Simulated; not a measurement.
Species: U37+. Configuration: [Kr] 4d10 4f9 (the NIST ground configuration).

Method: scalar-relativistic Kohn-Sham, SCAN, spin-polarised, spherical densities, finite nucleus; open shells are filled with parallel spins first (spin-orbit coupling, left out, can overturn this in heavy ions); meta-GGA in the generalised Kohn-Sham scheme; Fermi nuclear charge, rms radius 5.8571 fm; computed with a radial shooting solver on a logarithmic mesh with Libxc functionals.

Energy parts (hartree):
total: -27226.4075
kinetic: 32091.2932
electron-nucleus: -66165.0096
Hartree: 7267.3715
exchange-correlation: -420.0626

Orbitals (lengths in bohr, moments of r in powers of bohr; r(max) is where P^2 peaks):
[
 {"orbital": "1s up", "occ.": "1", "eigenvalue (hartree)": "-4314.191", "<1/r>": "122.6", "r(max)": "0.008128"},
 {"orbital": "1s down", "occ.": "1", "eigenvalue (hartree)": "-4314.192", "<1/r>": "122.6", "r(max)": "0.008128"},
 {"orbital": "2s up", "occ.": "1", "eigenvalue (hartree)": "-847.9222", "<1/r>": "28.93", "r(max)": "0.04827"},
 {"orbital": "2s down", "occ.": "1", "eigenvalue (hartree)": "-847.9027", "<1/r>": "28.93", "r(max)": "0.04827"},
 {"orbital": "2p up", "occ.": "3", "eigenvalue (hartree)": "-713.0791", "<1/r>": "24.16", "r(max)": "0.04126"},
 {"orbital": "2p down", "occ.": "3", "eigenvalue (hartree)": "-713.0619", "<1/r>": "24.16", "r(max)": "0.04125"},
 {"orbital": "3s up", "occ.": "1", "eigenvalue (hartree)": "-250.6514", "<1/r>": "10.70", "r(max)": "0.1364"},
 {"orbital": "3s down", "occ.": "1", "eigenvalue (hartree)": "-250.3882", "<1/r>": "10.71", "r(max)": "0.1364"},
 {"orbital": "3p up", "occ.": "3", "eigenvalue (hartree)": "-212.9879", "<1/r>": "9.356", "r(max)": "0.1391"},
 {"orbital": "3p down", "occ.": "3", "eigenvalue (hartree)": "-212.6882", "<1/r>": "9.368", "r(max)": "0.1390"},
 {"orbital": "3d up", "occ.": "5", "eigenvalue (hartree)": "-180.2969", "<1/r>": "8.671", "r(max)": "0.1139"},
 {"orbital": "3d down", "occ.": "5", "eigenvalue (hartree)": "-180.0417", "<1/r>": "8.681", "r(max)": "0.1138"},
 {"orbital": "4s up", "occ.": "1", "eigenvalue (hartree)": "-97.28429", "<1/r>": "4.798", "r(max)": "0.3003"},
 {"orbital": "4s down", "occ.": "1", "eigenvalue (hartree)": "-96.80802", "<1/r>": "4.786", "r(max)": "0.3004"},
 {"orbital": "4p up", "occ.": "3", "eigenvalue (hartree)": "-84.44642", "<1/r>": "4.275", "r(max)": "0.3187"},
 {"orbital": "4p down", "occ.": "3", "eigenvalue (hartree)": "-84.00101", "<1/r>": "4.263", "r(max)": "0.3189"},
 {"orbital": "4d up", "occ.": "5", "eigenvalue (hartree)": "-71.69965", "<1/r>": "3.920", "r(max)": "0.3184"},
 {"orbital": "4d down", "occ.": "5", "eigenvalue (hartree)": "-71.24585", "<1/r>": "3.908", "r(max)": "0.3188"},
 {"orbital": "4f up", "occ.": "7", "eigenvalue (hartree)": "-58.80417", "<1/r>": "3.636", "r(max)": "0.2699"},
 {"orbital": "4f down", "occ.": "2", "eigenvalue (hartree)": "-58.27148", "<1/r>": "3.627", "r(max)": "0.2702"}
]

The highest occupied level is 4f down at -1585.6 eV. Spin moment in Bohr magnetons: 5. The spin density at the nucleus is -111.5 e/bohr^3 (1s -0.1, 2s -31.1, 3s -234.5, 4s 154.2). For comparison, the ionisation energy in NIST's Atomic Spectra Database is 1590 eV (theoretical). In exact Kohn-Sham theory the highest level is minus the ionisation energy; the functional's error, spin-orbit coupling or QED terms that a run lacks, the filling of open shells and the uncertainty of a tabulated value can all part the two. The electron density at the nucleus is 6.752e+06 e/bohr^3 (large components only). Summed over all electrons, <r^2> = 3.793 bohr^2, which gives a Langevin (diamagnetic) susceptibility term of -3 x 10^-6 cm^3/mol. The density falls to 0.001 e/bohr^3 at r = 1.02 bohr.

Empty levels of this run are not shown, since the potential may be unsettled where no density lies.

Timing: the calculation behind this took 0.26 s on one thread (processor not recorded).
